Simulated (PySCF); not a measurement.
Mean polarisability (bohr³) of eight silicon and germanium compounds: PBE beside ωB97X, computed with PySCF for isolated molecules in the bases named; differences from unrounded values. The eight are the first of their class met in an unordered collection, after screening for sound electronic states; none was chosen by its value. Each molecule has one DFT geometry for both levels.

```csv
molecule,basis,ωB97X,PBE,difference
"C3H7ClOSi, SMILES C=C(Cl)[Si@@H](C)O",def2-TZVP,75.5,___,___
"C₄H₅NSi, SMILES C#C[SiH](N)C#C",def2-TZVP,71.9,76.2,4.3
"FH₆NOSi₂, SMILES O[Si@H](F)N[SiH3]",def2-TZVP,58.4,62.1,3.7
"C3H7ClSi, SMILES C[SiH2]/C=C/Cl",def2-TZVP,76.6,80.8,4.2
"C2H5FN2Si, SMILES C1[Si@H]([C@H](N=1)F)N",def2-TZVP,58.8,___,___
"C4H7NSi, SMILES C(/C(=C\[SiH3])C)#N",def2-TZVP,78.4,82.0,3.6
"(2R)-1-silyloxypropan-2-ol (C3H10O2Si), SMILES C[C@@H](O)CO[SiH3]",def2-TZVP,70.2,74.2,4.0
"Ge(H)2(vinyl)(NH2) (C₂H₇GeN), SMILES [NH2][GeH2][CH]=C",def2-TZVP,62.1,___,___
```

Fill in the missing entries. (The exact figures need the calculation; the answer reports its results.)


- Ge(H)2(vinyl)(NH2) (C₂H₇GeN), SMILES [NH2][GeH2][CH]=C, PBE: 65.1
- Ge(H)2(vinyl)(NH2) (C₂H₇GeN), SMILES [NH2][GeH2][CH]=C, difference: 3.0
- C3H7ClOSi, SMILES C=C(Cl)[Si@@H](C)O, PBE: 79.3
- C3H7ClOSi, SMILES C=C(Cl)[Si@@H](C)O, difference: 3.9
- C2H5FN2Si, SMILES C1[Si@H]([C@H](N=1)F)N, PBE: 62.4
- C2H5FN2Si, SMILES C1[Si@H]([C@H](N=1)F)N, difference: 3.6

PBE lies below ωB97X in 0 and above it in 8 of the eight; the mean signed difference is 3.8 and the largest 4.3 bohr³.
